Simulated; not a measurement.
The numbers below are computed, except where a source is named.
All-electron atom: Ce+ in [Kr] 4d10 4f1 5s1.75 5p6 5d2 5f0.25 (fractional occupations, a model configuration).

Code: a radial shooting solver on a logarithmic mesh with Libxc functionals. Model: Dirac Kohn-Sham, BLYP, spin-unpolarised, spherical densities, finite nucleus; open shells fill j = l - 1/2 first; Fermi nuclear charge, rms radius 4.8771 fm.

Energy parts (eV):
total: -241226.07
kinetic: 258787.11
electron-nucleus: -587184.80
Hartree: 92904.05
exchange-correlation: -5732.44

Orbitals (lengths in bohr, moments of r in powers of bohr; r(max) is where P^2 peaks):
orbital,occ.,eigenvalue (eV),<r^2>,<r^4>,r(max),<r>,small-component weight
1s1/2,2,-40242.69,0.0008208,1.776e-06,0.01574,0.02457,4.61e-02
2s1/2,2,-6445.853,0.01300,0.0002922,0.08922,0.1047,1.00e-02
2p1/2,2,-6086.901,0.009532,0.0001838,0.06797,0.08794,1.00e-02
2p3/2,4,-5640.118,0.01079,0.0002292,0.07323,0.09414,9.44e-03
3s1/2,2,-1392.401,0.08866,0.01192,0.2549,0.2783,3.06e-03
3p1/2,2,-1240.282,0.08354,0.01109,0.2416,0.2681,3.01e-03
3p3/2,4,-1152.506,0.09108,0.01311,0.2530,0.2803,2.84e-03
3d3/2,4,-886.2701,0.07458,0.01004,0.2033,0.2514,2.72e-03
3d5/2,6,-867.4180,0.07672,0.01058,0.2065,0.2552,2.67e-03
4s1/2,2,-286.3040,0.4584,0.3057,0.5933,0.6373,9.46e-04
4p1/2,2,-229.8086,0.4896,0.3586,0.6026,0.6561,8.80e-04
4p3/2,4,-210.9217,0.5310,0.4217,0.6269,0.6834,8.26e-04
4d3/2,4,-118.1328,0.6329,0.6518,0.6477,0.7387,6.81e-04
4d5/2,6,-114.8239,0.6495,0.6865,0.6557,0.7484,6.67e-04
5s1/2,1.75,-46.2042,2.584,9.836,1.370,1.516,2.12e-04
5p1/2,2,-30.7650,3.285,16.55,1.497,1.703,1.68e-04
5p3/2,4,-27.9963,3.613,20.09,1.565,1.785,1.54e-04
4f5/2,1,-11.3718,1.569,7.046,0.7052,1.090,3.44e-04
4f7/2,0,-11.0372,1.607,7.453,0.7099,1.102,3.39e-04
5d3/2,2,-8.6022,8.771,139.1,2.134,2.729,6.68e-05
5d5/2,0,-8.3800,9.097,149.7,2.171,2.779,6.44e-05
5f5/2,0.25,-1.6742,138.9,29240,10.04,11.11,3.05e-06
5f7/2,0,-1.6734,139.2,29320,10.05,11.12,3.08e-06

The highest occupied level is 5f5/2 at -1.674 eV. The configuration is held as typed, so some empty levels lie below it. Summed over all electrons, <r^2> = 91.39 bohr^2, which gives a Langevin (diamagnetic) susceptibility term of -72.4 x 10^-6 cm^3/mol. The density falls to 0.001 e/bohr^3 at r = 4.31 bohr.

The run behind this took 0.19 s (wall time) on one thread (processor not recorded).
